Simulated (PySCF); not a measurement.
Screening by computed properties: pick the candidate that meets the target.

Species are written as SMILES; each is one conformer at its optimised geometry, gas phase (atoms past krypton carry core potentials, spin–orbit coupling is left out). Electronic properties by PySCF.

Dipoles, sizes and rotational constants follow the conformer. The torsions of the flexible species, by atom-mapped SMILES:
- `[CH2:1]=[CH:2][C:3]1([C:4](=[O:5])[F:6])[CH2:7][CH2:8][CH2:9]1`: C1–C2–C3–C4 107°, C2–C3–C4–O5 118°

Question: Wanted: dipole moment above 3 D (CAM-B3LYP/def2-SVPD) and lowest singlet excitation below 7.8 eV (TDDFT CAM-B3LYP/def2-SVPD), at PBE0-D3(BJ)/def2-SVP geometries. Which candidate meets both?
A. `C[CH2][GeH3]`
B. `[CH3][GeH2][CH3]`
C. `[O+]#[C-]->[Pd](<-[PH3])(<-[C-]#[O+])<-[C-]#[O+]`
D. `C=CC1(C(=O)F)CCC1`

Answer: D. Computed values:
| species | dipole moment | lowest singlet excitation |
| --- | --- | --- |
| [CH3][GeH2][CH3] | 0.66 D | 8.01 eV |
| C[CH2][GeH3] | 0.81 D | 7.68 eV |
| [O+]#[C-]->[Pd](<-[PH3])(<-[C-]#[O+])<-[C-]#[O+] | 2.80 D | 4.67 eV |
| C=CC1(C(=O)F)CCC1 | 3.08 D | 5.81 eV |

Question: Wanted: HOMO energy above -8.3 eV (CAM-B3LYP/def2-SVPD) and static isotropic polarisability above 90 au (CAM-B3LYP/def2-SVPD), at PBE0-D3(BJ)/def2-SVP geometries. Which candidate meets both?
A. `[O+]#[C-]->[Pd](<-[PH3])(<-[C-]#[O+])<-[C-]#[O+]`
B. `C=CC1(C(=O)F)CCC1`
C. `C[CH2][GeH3]`
D. `[H][Al]([H])[c]1ccccc1`

Answer: A. Computed values:
```
                                         species  HOMO energy  static isotropic polarisability
                                    C[CH2][GeH3]     -9.64 eV                          58.7 au
                               C=CC1(C(=O)F)CCC1     -9.21 eV                          82.3 au
                          [H][Al]([H])[c]1ccccc1     -8.60 eV                          97.4 au
[O+]#[C-]->[Pd](<-[PH3])(<-[C-]#[O+])<-[C-]#[O+]     -8.06 eV                         108.3 au
```

Question: Wanted: HOMO–LUMO gap below 9 eV (CAM-B3LYP/def2-SVPD) and lowest triplet excitation (Tamm–Dancoff) below 7.6 eV (TDA CAM-B3LYP/def2-SVPD), at PBE0-D3(BJ)/def2-SVP geometries. Which candidate meets both?
A. `C[CH2][GeH3]`
B. `C=CC1(C(=O)F)CCC1`
C. `[O+]#[C-]->[Pd](<-[PH3])(<-[C-]#[O+])<-[C-]#[O+]`
D. `[CH3][GeH2][CH3]`

Answer: C. Computed values:
```csv
species,HOMO–LUMO gap,lowest triplet excitation (Tamm–Dancoff)
[O+]#[C-]->[Pd](<-[PH3])(<-[C-]#[O+])<-[C-]#[O+],7.91 eV,4.03 eV
C=CC1(C(=O)F)CCC1,9.51 eV,4.27 eV
C[CH2][GeH3],10.68 eV,7.35 eV
[CH3][GeH2][CH3],11.06 eV,7.77 eV
```

Run times: 5 timed runs behind this (TDDFT CAM-B3LYP/def2-SVPD; inputs of 11 to 18 atoms) needed 23 s to 10 min of wall time each (median 58 s), on one thread of various Arm Neoverse and Intel Xeon processors. The hosts were shared, so the times are rough.
